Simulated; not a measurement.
Computed with an electronic-structure code on PBE0-D4/def2-TZVP structures; ΔE is electronic, products minus reactants. CCSD(T)/CBS is the MP2 limit (def2-TZVPP, def2-QZVPP) plus CCSD(T) − MP2 in def2-TZVPP, frozen cores. This one scheme is used for every species. DFT in def2-TZVPP. Scalar relativity is left out up to krypton. Each species was taken in one conformer, which may not be the lowest.

Consider the formal exchange of groups at a Zn–N bond: `[NH2][Zn][OH]` + BH₃ → `[BH2][Zn][OH]` + NH₃.

| level | ΔE (kcal/mol) |
| --- | --- |
| BHLYP-D4 | 4.0 |
| BLYP | 2.0 |
| HF/def2-TZVPP | 5.8 |
| CCSD/CBS(def2) | 4.4 |

(1) What does CCSD(T)/CBS give? (Best estimate.)

Largest T1 diagnostic among the species: 0.017.

Answers

(1) The program gave: +4.3 kcal/mol. The listed levels differ from it by -0.3, -2.3, 1.5, 0.1 kcal/mol.

Leaving LDA and LC-ωPBE aside and taking each functional with its dispersion term where it has one, the values, not all of them listed here, spread over 3.7 kcal/mol, from PBE-D4 to B2PLYP. From BLYP to BHLYP (50 % exact exchange), in def2-TZVPP and without D4, ΔE moves by +2.0 kcal/mol.

Wall-clock times of runs on species here (4 to 6 atoms): CCSD(T)/def2-TZVPP single point (2 runs), 0.85 to 1.6 s each on 2 threads; PBE0-D4/def2-TZVP vibrational analysis (4 runs), 3.5 to 65 s each on 2 to 4 threads. They ran on AMD EPYC 7R13 or Arm Neoverse V1 (where recorded). Some hosts were shared, so the times are rough. The program was a development build.
